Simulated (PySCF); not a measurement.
FZn (SMILES [F][Zn+]), charge +1, singlet, geometry from GFN2-xTB (such geometries of metal compounds can be far from the true shape).

Here is a job for PySCF.
```python
from pyscf import gto, scf, dft

mol = gto.Mole()
mol.atom = '''
    Zn   -0.000000   -0.000000   -0.400442
    F     0.000000    0.000000    1.334808
'''
mol.basis = 'def2-sv(p)'
mol.charge = 1
mol.spin = 0
mol.verbose = 4
mol.build()

mf = dft.RKS(mol)
mf.xc = 'scan'
mf.kernel()
```

### Question
What does this run give for the Mulliken (on the basis functions themselves) charges in atom order, total energy, nuclear repulsion energy?

### Answer

The Mulliken (on the basis functions themselves) charges in atom order is Zn1 1.33, F2 -0.33, the total energy is -1878.6607 Eh and the nuclear repulsion energy is 82.3385 Eh.
